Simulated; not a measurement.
Reactions of `COB(Br)Br`.

Gas-phase electronic energies from the program, PBE0-D4/def2-TZVP geometries. CCSD(T)/CBS adds triple-zeta CCSD(T) − MP2 to the extrapolated MP2 energy (def2 sets, frozen cores). This one scheme is used for every species, atoms too. Open shells (•) are unrestricted, without spin–orbit coupling. Spin–orbit coupling would lower the free atoms: a little for B, C, O; clearly for Br. Bonds to Br are less sure, by a few kJ/mol each and by 10 to 20 or more in all where they break to atoms, as the def2 sets lack core-valence functions. Scalar relativity is left out up to krypton. One conformer a species, not always the lowest.

Order these by ΔE at CCSD(T)/CBS, lowest first. (Estimate.)
A. `COB(Br)Br` + `NC(O)(O)F` → `COC(N)(O)F` + `OB(Br)Br`
B. `COB(Br)Br` + CH₃OH → `COB(Br)OC` + HBr
C. `COB(Br)Br` + H₂O → `COB(O)Br` + HBr
D. `COB(Br)Br` → B• + 2 Br• + C• + 3 H• + O•
E. `COB(Br)Br` + H–F → `FB(Br)Br` + CH₃OH
F. `COB(Br)Br` + HCl → `ClB(Br)Br` + CH₃OH
G. `COB(Br)Br` + H₂ → `BrBBr` + CH₃OH
H. `COB(Br)Br` + H₂ → `COBBr` + HBr

B (-14.0 kcal/mol), C (-12.0 kcal/mol), A (-0.6 kcal/mol), E (+3.2 kcal/mol), H (+12.2 kcal/mol), F (+15.3 kcal/mol), G (+27.8 kcal/mol), D (+716.5 kcal/mol).

Largest T1 diagnostic: 0.014, for B•.

Wall times of runs on species here: PBE0-D4/def2-TZVP vibrational analysis (15 runs), 0.15 s to 2.6 min each. They ran on 2 to 4 threads of various AMD EPYC, Arm Neoverse and Intel Xeon processors (where recorded), plus one NVIDIA H100 GPU for one of the runs. Some shared hosts and GPUs; development build.
